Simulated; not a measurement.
`[SiH3]C#C[SiH2]Cl` and `F[SiH2]C#C[SiH2]Cl` differ in one atom or group.

PBE0-D4/def2-TZVP geometries, multiplicity 1.

```
                                          property  `[SiH3]C#C[SiH2]Cl`
                LUMO energy (PBE0/def2-TZVPP) / eV                -1.22
               LUMO energy (B3LYP/def2-TZVPP) / eV                -1.38
size of the dipole moment (ωB97M-V/def2-TZVPP) / D                 1.36
           HOMO–LUMO gap (ωB97M-V/def2-TZVPP) / eV                11.36
    size of the dipole moment (PBE/def2-TZVPP) / D                 1.32
             HOMO energy (ωB97M-V/def2-TZVPP) / eV               -10.60
```

Question: What does the change do to each property? (Best estimate.)

Answer: the program gave:
```tsv
property	`F[SiH2]C#C[SiH2]Cl`	shift
LUMO energy (PBE0/def2-TZVPP) / eV	-1.68	-0.46
LUMO energy (B3LYP/def2-TZVPP) / eV	-1.83	-0.45
size of the dipole moment (ωB97M-V/def2-TZVPP) / D	0.15	-1.21
HOMO–LUMO gap (ωB97M-V/def2-TZVPP) / eV	11.08	-0.28
size of the dipole moment (PBE/def2-TZVPP) / D	0.17	-1.15
HOMO energy (ωB97M-V/def2-TZVPP) / eV	-10.79	-0.19
```

With PBE0 the HOMO falls by 0.19 eV and the LUMO falls by 0.46 eV, so the gap narrows by about 0.27 eV. PBE moves the HOMO by -0.17 eV and ωB97M-V by -0.19 eV. Dipoles are sizes alone; their direction can turn.

B3LYP here is the variant with VWN-RPA as its local correlation; programs differ in this.

Positive LUMOs are unbound, so they and the gaps depend on the basis.

Wall-clock times of runs on species here (10 atoms): PBE0-D4/def2-TZVPP single point (2 runs), 5.5 to 7 s each; B97M-V/def2-TZVPP single point (2 runs), 9.5 to 12 s each; PBE0-D4/def2-TZVP relaxation (2 runs), 31 to 44 s each; PBE0-D4/def2-TZVP vibrational analysis (2 runs), 4 to 5.9 min each. They ran on 2 to 4 threads of Intel Xeon Platinum 8259CL (where recorded). Some hosts were shared, so the times are rough. The program was a development build.
